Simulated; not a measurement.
Redistribution: C2H3BrO + CHCl2I → C2H3IO + CHBrCl2

Species: C2H3BrO (acetyl bromide) `CC(=O)Br`, singlet; CHCl2I (dichloroiodomethane) `ClC(Cl)I`, singlet; C2H3IO (acetyl iodide) `CC(=O)I`, singlet; CHBrCl2 (bromodichloromethane) `ClC(Cl)Br`, singlet. The partners trade Br for I; both sit on C, so the bond types are kept.

Shapes, held fixed at every level: PBE0-D4/def2-TZVP. Programs: an electronic-structure code. The zero-point and thermal change to 298 K, harmonic and unscaled (PBE0-D4/def2-TZVP), is 0.0 kJ/mol.

```json
{"level": "SPW92/def2-TZVPP", "kind": "LDA", "ΔH(298 K) (kJ/mol)": "+4.0", "less CCSD(T)/def2-TZVPP": "-1.7", "core time (sum over the molecules)": "14 s"}
{"level": "B3LYP-D4/def2-TZVPP", "kind": "global hybrid", "ΔH(298 K) (kJ/mol)": "+5.2", "less CCSD(T)/def2-TZVPP": "-0.5", "core time (sum over the molecules)": "41 s"}
{"level": "wB97X-V/def2-TZVPP", "kind": "range-separated hybrid", "ΔH(298 K) (kJ/mol)": "+7.0", "less CCSD(T)/def2-TZVPP": "+1.3", "core time (sum over the molecules)": "65 s"}
{"level": "MP2/def2-TZVPP", "kind": "perturbation theory", "ΔH(298 K) (kJ/mol)": "+5.6", "less CCSD(T)/def2-TZVPP": "-0.1", "core time (sum over the molecules)": "–"}
{"level": "CCSD(T)/def2-SVP", "kind": "coupled cluster or CI", "ΔH(298 K) (kJ/mol)": "+3.3", "less CCSD(T)/def2-TZVPP": "-2.4", "core time (sum over the molecules)": "33 s"}
{"level": "CCSD/def2-SVP", "kind": "coupled cluster or CI", "ΔH(298 K) (kJ/mol)": "+4.2", "less CCSD(T)/def2-TZVPP": "-1.5", "core time (sum over the molecules)": "–"}
{"level": "CCSD(T)/def2-TZVPP", "kind": "coupled cluster or CI", "ΔH(298 K) (kJ/mol)": "+5.7", "less CCSD(T)/def2-TZVPP": "0.0", "core time (sum over the molecules)": "8.5 min"}
```

The highest level, CCSD(T)/def2-TZVPP, gives ΔH(298 K) = +5.7 kJ/mol; the levels span +3.3 to +7.0. The column of differences is taken from that level and isn't an error. No measured value is set beside it here. For atoms past krypton def2 sets carry core potentials with scalar relativity. Relativity is left out for Br. Outer-core shells of Br, I are correlated in most correlated rows, in sets that cover them unevenly. Core time is wall time times threads, on shared x86 and Arm servers, and rough.

Cost: 24 timed runs behind this (inputs of 5 to 7 atoms) took 0.75 to 68 s of wall time each (median 4.1 s), on 2 to 4 threads of Arm Neoverse V1 or Intel Xeon Platinum 8375C (where recorded). Of these: CCSD(T)/def2-SVP single point (4 runs), 1.5 to 3 s each; B3LYP-D4/def2-TZVPP single point (4 runs), 2 to 4.5 s each; wB97X-V/def2-TZVPP single point (4 runs), 3.6 to 6.5 s each; CCSD(T)/def2-TZVPP single point (4 runs), 15 to 68 s each; PBE0-D4/def2-TZVP vibrational analysis (4 runs), 32 to 61 s each. Launch command of the longest: `dft run in.yaml --threads 4 --pin off --events-out ev --progress --plain --max-ram 10444MiB`. This isn't a like-for-like benchmark. Some hosts were shared, and the program was a development build.
